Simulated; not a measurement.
Consider the redistribution: `[OH][Ge]([Cl])([Cl])[Cl]` + `C[O][GeH]([OH])[F]` → `[OH][GeH]([Cl])[Cl]` + `C[O][Ge]([OH])([F])[Cl]`.

Computed with an electronic-structure code on PBE0-D4/def2-TZVP structures; ΔE is electronic, products minus reactants. CCSD(T)/CBS is the MP2 limit (def2-TZVPP, def2-QZVPP) plus CCSD(T) − MP2 in def2-TZVPP, frozen cores. Functionals use def2-TZVPP. B3LYP here is the variant with VWN-RPA as its local correlation; programs differ in this. For Ge outer-core shells are correlated without core-valence functions, which leaves a few kJ/mol of doubt a bond. Scalar relativity is left out up to krypton. Each species was taken in one conformer, which may not be the lowest.

`[OH][Ge]([Cl])([Cl])[Cl]`:

Cartesian coordinates in Å:
```
O -0.813 0.221 -1.192
Ge 0.261 0.079 0.178
Cl -0.777 0.445 1.996
Cl 1.104 -1.867 0.282
Cl 1.772 1.521 -0.108
H -1.547 -0.399 -1.157
```

`C[O][GeH]([OH])[F]`:

Z-matrix (Å, degrees):
```
C
O 1 1.416
H 1 1.095 2 111.7
H 1 1.095 2 111.3 3 122.1
H 1 1.091 2 107.5 3 -119.1
Ge 2 1.746 1 120.6 3 -51.8
F 6 1.738 2 109.0 1 -65.2
O 6 1.758 2 110.5 1 48.8
H 6 1.520 2 108.4 1 174.9
H 8 0.961 6 112.0 2 -118.6
```

`[OH][GeH]([Cl])[Cl]`:

Z-matrix (Å, degrees):
```
Ge
Cl 1 2.137
Cl 1 2.137 2 106.8
O 1 1.752 2 109.7 3 -118.8
H 1 1.521 2 111.2 3 121.6
H 4 0.961 1 113.6 2 58.9
```

`C[O][Ge]([OH])([F])[Cl]`:

```xyz
10

C    -0.955   -1.314   -0.329
O    -0.794    0.040    0.067
Ge    0.787    0.769    0.128
O     0.627    2.392    0.730
F     1.776   -0.168    1.181
Cl    1.784    0.785   -1.734
H    -0.604   -1.475   -1.353
H    -0.425   -1.994    0.344
H    -2.022   -1.536   -0.286
H    -0.175    2.501    1.251
```

```json
{"level": "PBE-D4", "ΔE (kcal/mol)": "-1.4", "difference from CCSD(T)/CBS": "0.3"}
{"level": "r2SCAN-D4", "ΔE (kcal/mol)": "-2.0", "difference from CCSD(T)/CBS": "-0.3"}
{"level": "PBE0-D4", "ΔE (kcal/mol)": "-1.7", "difference from CCSD(T)/CBS": "0.0"}
{"level": "B3LYP-D4", "ΔE (kcal/mol)": "-1.4", "difference from CCSD(T)/CBS": "0.3"}
{"level": "ωB97X-V", "ΔE (kcal/mol)": "-1.8", "difference from CCSD(T)/CBS": "-0.1"}
{"level": "ωB97M-V", "ΔE (kcal/mol)": "-1.6", "difference from CCSD(T)/CBS": "0.1"}
{"level": "B2PLYP", "ΔE (kcal/mol)": "-1.8", "difference from CCSD(T)/CBS": "-0.1"}
{"level": "PBE", "ΔE (kcal/mol)": "-1.6", "difference from CCSD(T)/CBS": "0.1"}
{"level": "r2SCAN", "ΔE (kcal/mol)": "-2.0", "difference from CCSD(T)/CBS": "-0.3"}
{"level": "PBE0", "ΔE (kcal/mol)": "-1.9", "difference from CCSD(T)/CBS": "-0.2"}
{"level": "B3LYP", "ΔE (kcal/mol)": "-1.8", "difference from CCSD(T)/CBS": "-0.1"}
{"level": "HF/def2-TZVPP", "ΔE (kcal/mol)": "-2.8", "difference from CCSD(T)/CBS": "-1.1"}
{"level": "MP2/def2-TZVPP", "ΔE (kcal/mol)": "-1.5", "difference from CCSD(T)/CBS": "0.2"}
{"level": "SCS-MP2/def2-TZVPP", "ΔE (kcal/mol)": "-1.7", "difference from CCSD(T)/CBS": "0.0"}
{"level": "CCSD/def2-TZVPP", "ΔE (kcal/mol)": "-2.1", "difference from CCSD(T)/CBS": "-0.4"}
{"level": "CCSD(T)/def2-TZVPP", "ΔE (kcal/mol)": "-2.0", "difference from CCSD(T)/CBS": "-0.3"}
{"level": "HF/def2-QZVPP", "ΔE (kcal/mol)": "-2.9", "difference from CCSD(T)/CBS": "-1.2"}
{"level": "MP2/def2-QZVPP", "ΔE (kcal/mol)": "-1.4", "difference from CCSD(T)/CBS": "0.3"}
{"level": "SCS-MP2/def2-QZVPP", "ΔE (kcal/mol)": "-1.6", "difference from CCSD(T)/CBS": "0.1"}
{"level": "HF/CBS(def2)", "ΔE (kcal/mol)": "-2.9", "difference from CCSD(T)/CBS": "-1.2"}
{"level": "MP2/CBS(def2)", "ΔE (kcal/mol)": "-1.3", "difference from CCSD(T)/CBS": "0.4"}
{"level": "CCSD/CBS(def2)", "ΔE (kcal/mol)": "-1.8", "difference from CCSD(T)/CBS": "-0.1"}
{"level": "CCSD(T)/CBS", "ΔE (kcal/mol)": "-1.7", "difference from CCSD(T)/CBS": "0"}
```

Largest T1 diagnostic among the species: 0.012.

In def2-TZVPP, CCSD(T) changes the Hartree–Fock value by +0.8 kcal/mol (the triples alone add +0.1 kcal/mol) and MP2 changes it by +1.3 kcal/mol.

CCSD(T)/CBS has its own doubt, a few kJ/mol and more with outer-core shells, so smaller differences from it don't rank the levels.

Wall times of runs on species here (6 to 10 atoms): PBE-D4/def2-TZVPP single point (4 runs), 1.9 to 6 s each on 2 to 4 threads; r2SCAN-D4/def2-TZVPP single point (4 runs), 4 to 9.5 s each on 2 to 4 threads; B97M-V/def2-TZVPP single point (2 runs), 6 to 8 s each on 2 to 4 threads; MP2/def2-QZVPP single point (4 runs), 5.5 to 17 s each on 2 to 4 threads, plus one NVIDIA H100 GPU for 2 of the runs; PBE0-D4/def2-TZVP relaxation (4 runs), 18 to 46 s each on 2 to 4 threads, plus one NVIDIA H100 GPU for 2 of the runs; PBE0-D4/def2-TZVP vibrational analysis (2 runs), 77 s to 1.9 min each on 2 to 4 threads. They ran on AMD EPYC 7R13 or Arm Neoverse V1 (where recorded). Some hosts and some GPUs were shared, so the times are rough. The program was a development build.
